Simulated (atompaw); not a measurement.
PBE PAW (atompaw) dataset for rhenium, scalar-relativistic all-electron reference.

* Element: rhenium (Re)
* Generator: atompaw 4.2.0.5
* Type: PAW
* Functional: PBE
* Relativity: scalar-relativistic
* Frozen core: [Kr] 4d10 4f14
* Valence charge: 15
* Reference configuration: 5s2 5p6 5d5 6s2 6p0
* Partial waves: 5s (bound); 6s (bound); 5p (bound); 6p (bound, empty); 5d (bound); 5d channel at 0.55 Ry
* Local potential: bessel scheme, radius 1.65 bohr
* Core correction: smooth core density matched at 1.30 bohr
* Augmentation charge: besselshape compensation charge, radius 2.05 bohr; PAW radius 2.50 bohr; waves and projectors: bloechl

All-electron outer shells of the reference configuration (PBE, scalar-relativistic, ld1.x):

```csv
shell,level (eV),outermost node (bohr),outermost maximum (bohr)
4d,-255.33,0.21,0.44
5s,-85.25,0.52,0.93
5p,-47.01,0.56,1.06
4f,-42.31,–,0.41
6s,-5.94,1.24,2.57
5d,-5.37,0.62,1.41
6p,-1.32,1.48,3.65
```

(1) Estimate the cutoffs (Ry, on a coarse ladder) from which the occupation-weighted sum of valence levels, in a spherical-Bessel basis at the reference potential, stays within 10 and 1 mRy of its value at 400 Ry.

(2) What does a ghost test show?

(3) Is the overlap operator S = 1 + Σ q|β⟩⟨β| positive definite (Bessel basis up to 400 Ry)?

Answers

(1) 30 Ry and 35 Ry.

(2) No extra level below or beside the all-electron valence levels (s, p, d, f tested).

(3) Yes: its lowest eigenvalue is 0.53 (s channel).

Cost: the atompaw run behind this took 13 s of wall time on one thread (processor not recorded).
